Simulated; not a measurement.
A set of 12 reactions (substitution), with CCSD(T)/CBS values in kJ/mol:

| reaction | ΔE |
| --- | --- |
| `CCC(C)CS` + `CN[SiH](N)F` → `CN(C)[SiH](N)F` + `CCCCS` | 31.7 |
| `N#CC[SiH3]` + CH₃OH → `COCC#N` + SiH₄ | 82.3 |
| `NCC(F)F` + `C#CN` → `C#CNCN` + `FCF` | 39.5 |
| `[CH3][SnH]([CH3])[SiH3]` + `CBNC` → `CBN(C)C` + `[CH3][SnH2][SiH3]` | 56.1 |
| `C[SiH](S)CS` + H–F → `C[SiH](S)CF` + H₂S | 62.5 |
| `C#CN(C)CN` + `CBO` → `CBOCN` + `C#CNC` | 33.4 |
| `[CH3][Sn]([Cl])([Cl])[Cl]` + `[NH2][Y]([NH2])[OH]` → `C[O][Y]([NH2])[NH2]` + `[Cl][SnH]([Cl])[Cl]` | 108.6 |
| `C[CH2][Sn][CH2]C` + `C[O][Sn]([OH])([F])[F]` → `C[O][Sn]([F])([F])[O]C` + `C[CH2][Sn][CH3]` | 49.5 |
| `CSC(C)F` + `[NH2][SnH2][F]` → `C[NH][SnH2][F]` + `CSCF` | 58.6 |
| `BN([SiH3])CC` + `C=CS` → `C=CSCC` + `BN[SiH3]` | -32.1 |
| `[CH3][Ti-]1([OH])([F])[O]C=CC=[O+]1` + `OB(O)O` → `O[B-]1(O)OC=CC=[O+]1` + `[CH3][Ti]([OH])([OH])[F]` | 85.6 |
| `C=C[SiH]1CN1` + `[NH2][GeH2][F]` → `C=C[NH][GeH2][F]` + `C1N[SiH2]1` | 46.4 |

Gas-phase electronic energies from the program, PBE0-D4/def2-TZVP geometries. CCSD(T)/CBS adds triple-zeta CCSD(T) − MP2 to the extrapolated MP2 energy (def2 sets, frozen cores). This one scheme is used for every species. DFT in def2-TZVPP. B3LYP here is the variant with VWN-RPA as its local correlation; programs differ in this. def2 core potentials past Kr. For Ge, Sn, Ti, Y outer-core shells are correlated without core-valence functions, which leaves a few kJ/mol of doubt a bond. Scalar relativity is left out up to krypton. One conformer a species, not always the lowest.

(1) Give the mean, mean absolute and largest difference (level minus CCSD(T)/CBS, kJ/mol) for: PBE-D4, r2SCAN-D4, B3LYP-D4, ωB97X-V, ωB97M-V, PBE, PBE0, B3LYP, HF/def2-TZVPP, MP2/def2-TZVPP, CCSD/def2-TZVPP, CCSD(T)/def2-TZVPP, HF/def2-QZVPP, MP2/CBS(def2). (Estimate.)

The largest T1 diagnostic in the set is 0.023, for `[CH3][Ti-]1([OH])([F])[O]C=CC=[O+]1` (customary mark 0.02).

CCSD(T)/CBS is a level of theory with its own doubt, and the functionals carry their triple-zeta basis error, so these figures describe this set and don't rank the functionals.

## Answers

(1) The program gave:
```tsv
level	mean	mean absolute	largest
PBE-D4	-6.4	6.4	-13.9
r2SCAN-D4	-4.5	5.0	-13.2
B3LYP-D4	-6.5	6.7	-15.7
ωB97X-V	-6.6	7.0	-16.9
ωB97M-V	-3.9	4.6	-12.8
PBE	-8.2	8.2	-16.9
PBE0	-6.2	6.2	-13.0
B3LYP	-9.4	9.4	-27.0
HF/def2-TZVPP	-9.2	12.2	-31.5
MP2/def2-TZVPP	1.3	4.0	8.4
CCSD/def2-TZVPP	-3.0	3.7	-9.9
CCSD(T)/def2-TZVPP	-2.4	3.1	-6.3
HF/def2-QZVPP	-9.3	12.5	-31.4
MP2/CBS(def2)	3.7	6.0	14.4
```

Wall-clock times of runs on species here (2 to 18 atoms): PBE-D4/def2-TZVPP single point (48 runs), 0.2 to 12 s each on 2 to 4 threads, plus one NVIDIA H100 GPU for 8 of the runs; wB97X-V/def2-TZVPP single point (48 runs), 0.4 to 30 s each on 2 to 4 threads, plus one NVIDIA H100 GPU for 8 of the runs; CCSD(T)/def2-QZVPP single point (11 runs), 0.75 s to 5.6 min each on 2 to 4 threads, plus one NVIDIA H100 GPU for 4 of the runs; PBE0-D4/def2-TZVP vibrational analysis (32 runs), 1.2 s to 7.2 min each on 2 to 4 threads, plus one NVIDIA H100 GPU for 4 of the runs. They ran on various AMD EPYC, Arm Neoverse and Intel Xeon processors (where recorded). Some hosts and some GPUs were shared with other jobs. The program was a development build.
